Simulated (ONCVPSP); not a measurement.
**Cutoff test, nickel, ONCV**

```
Element                 : Ni
Generator               : ONCVPSP 4.0.1
Type                    : optimised norm-conserving Vanderbilt (ONCV)
Functional              : LDA (Perdew-Wang 92)
Relativity              : fully relativistic
Frozen core             : [Ne]
Valence charge          : 18
Reference configuration : 3s2 3p6 3d8 (charge +2)
Partial waves           : 3s: rc 0.90 bohr, ncon 4, nbas 8, qcut 14.3 1/bohr, 2 projectors, debl 1.3 Ha; 3p: rc 0.75 bohr, ncon 4, nbas 9, qcut 11.7 1/bohr, 2 projectors, debl 1.1 Ha; 3d: rc 0.85 bohr, ncon 3, nbas 7, qcut 19.7 1/bohr, 1 projector
Local potential         : polynomial inside 0.55 bohr (lpopt 5, dvloc0 4 Ha)
Core correction         : polynomial model core, fcfact 0.75
```

Open shells are filled in proportion to 2j + 1.

In the s channel the program set the typed energies aside and used -4.787, 0.250 Ha. In the p channel the program set the typed energies aside and used -3.319, 0.250 Ha (j = l + 1/2; the other j can differ).

Question: For each optimised wave give the share of its norm inside rc, the residual kinetic energy above qcut (Ha) and the cutoffs (Ha) for errors of 10, 1, 0.1 and 0.01 mHa per electron.

Answer:

```tsv
wave	norm inside rc	residual KE	10 mHa	1 mHa	0.1 mHa	0.01 mHa
3s	0.752	8.4e-07	57.0	71.7	83.4	92.8
s projector 2	0.020	1.5e-07	37.7	57.5	73.1	85.4
3p j=3/2	0.513	6.9e-04	30.2	63.1	310.9	486.7
p projector 2 j=3/2	0.020	5.0e-05	21.4	30.5	58.7	193.3
3p j=1/2	0.526	6.7e-04	30.9	62.2	312.4	487.5
p projector 2 j=1/2	0.020	4.7e-05	22.0	31.3	56.7	182.4
3d j=5/2	0.502	1.1e-07	108.1	132.7	152.8	168.8
3d j=3/2	0.506	1.2e-07	108.4	132.9	152.9	168.9
```

The occupied waves need 133 Ha and 312 Ha for 1 and 0.1 mHa.

Run time: the ONCVPSP run behind this took 6.8 s (wall time) on one thread (processor not recorded).
